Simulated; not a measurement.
Ni V, 24 electrons, occupied as [Ar] 3d6. Calculated with a radial shooting solver on a logarithmic mesh with Libxc functionals: non-relativistic Kohn-Sham, LDA (Slater exchange, Perdew-Wang correlation), spin-polarised, spherical densities, point nucleus; open shells are filled with parallel spins first.

Normalised radial functions P(r) = r R(r), r in bohr:

```
   r/bohr * 3d down, o 4s up, + 4s down (the largest magnitude, 1.07, reaches the edge; | marks zero, & curves that meet)
 0.003006                             *&
 0.003417                             *&
 0.003883                             *&
 0.004449                             *&
 0.005056                             *+o
 0.005747                             * &
 0.006531                             * &
 0.007423                             * &
 0.008505                             * &
 0.009666                             * +o
  0.01099                             *  &
  0.01249                             *  &
  0.01431                             *  &
  0.01626                             *  &
  0.01848                             *   &
    0.021                             *   &
  0.02387                             *   &
  0.02735                             *   &
  0.03108                             *   &
  0.03533                             *   &
  0.04015                             *  &
    0.046                             *  &
  0.05228                             |*&
  0.05942                             |&o
  0.06753                             |&
  0.07676                            &|*
  0.08794                           & | *
  0.09995                          &  |  *
   0.1136                        &    |  *
   0.1291                       &     |    *
   0.1479                      o+     |     *
   0.1681                      &      |       *
   0.1911                      o+     |        *
   0.2172                        &    |           *
   0.2468                         &   |             *
   0.2828                            &|                *
   0.3214                             | &                *
   0.3653                             |    &                *
   0.4151                             |       &               *
   0.4756                             |         &               *
   0.5406                             |          &               *
   0.6144                             |         +o               *
   0.6983                             |       &                  *
   0.7936                             |   o+                   *
   0.9093                            &|                      *
    1.033                       &     |                    *
    1.175                 o+          |                 *
    1.335            o+               |              *
    1.529         o+                  |           *
    1.738        &                    |        *
    1.976         &                   |     *
    2.245           &                 |   *
    2.552              &              | *
    2.924                  +o         |*
    3.323                      &      |*
    3.777                         &   *
    4.293                           & *
    4.918                            &*
    5.589                             &
    6.353                             &
```

3d down: eigenvalue -66.258 eV, 0 radial nodes, <r> = 0.849 bohr, 90 % of the charge inside 1.41 bohr. 4s up (empty): eigenvalue -46.752 eV, 3 radial nodes at r = 0.0716, 0.295, 0.891 bohr, <r> = 1.94 bohr, 90 % of the charge inside 2.81 bohr. 4s down (empty): eigenvalue -45.213 eV, 3 radial nodes at r = 0.0716, 0.295, 0.897 bohr, <r> = 1.98 bohr, 90 % of the charge inside 2.87 bohr.

The calculation behind this took 0.1 s of wall time on one thread (processor not recorded).
